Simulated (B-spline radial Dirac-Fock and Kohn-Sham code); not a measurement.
Ds⁹⁵⁺: scattering cross sections and density moments

System: darmstadtium as Ds⁹⁵⁺, configuration [Ne] 3s2 3p3 (predicted ground configuration).

Input of the calculation (task.json; shells as n, l, electrons):

```json
{"items": [{
  "Z": 110,
  "q": 95,
  "cfg": [[1, 0, 2], [2, 0, 2], [2, 1, 6], [3, 0, 2], [3, 1, 3]],
  "A": 282,
  "rrms": 6.0522,
  "do": ["scatter"],
  "s": [0.0, 0.05, 0.1, 0.15, 0.2, 0.25, 0.3, 0.35, 0.4, 0.45, 0.5, 0.6, 0.7, 0.8, 0.9, 1.0, 1.1, 1.2, 1.4, 1.6, 1.8, 2.0, 2.5, 3.0, 3.5, 4.0, 5.0, 6.0],
  "pz": [0, 0.1, 0.2, 0.3, 0.4, 0.5, 0.6, 0.8, 1.0, 1.2, 1.4, 1.6, 1.8, 2.0, 2.5, 3.0, 4.0, 5.0, 7.0, 10.0, 15.0, 20.0, 30.0, 40.0, 60.0, 100.0],
  "hv_scatter": [2000, 5000, 8047.8, 17479.3, 20000, 100000, 200000, 500000]
}]}
```

Run with: `python xray_run.py task.json out`

The computed values come from a radial finite-basis atomic code: relativistic Hartree-Fock (Dirac-Fock) wave functions, averaged over the configuration.

```
Sum of ⟨r⟩                          : 0.8830 bohr
Sum of ⟨r²⟩                         : 0.08426 bohr²
Sum of ⟨1/r⟩                        : 738.79 per bohr
Langevin diamagnetic susceptibility : -0.0667 × 10⁻⁶ cm³/mol
Lamb shielding (α²/3)Σ⟨1/r⟩         : 13110 ppm
```

Coherent scattering is the Thomson cross section weighted by f₀², without anomalous dispersion; incoherent scattering is Klein-Nishina weighted by S. The Lamb formula is the non-relativistic shielding expression. Electron correlation is left out. A dash stands where the photon energy is too low for the impulse approximation behind that column.

| hν (keV) | coherent (b) | incoherent (b) | incoherent per electron (b) |
| --- | --- | --- | --- |
| 2 | 149.5 | – | – |
| 5 | 148.7 | – | – |
| 8.0478 | 147.1 | – | – |
| 17.4793 | 138.3 | – | – |
| 20 | 135.2 | – | – |
| 100 | 48.00 | 3.200 | 0.213 |
| 200 | 19.52 | 3.902 | 0.260 |
| 500 | 4.611 | 3.638 | 0.243 |
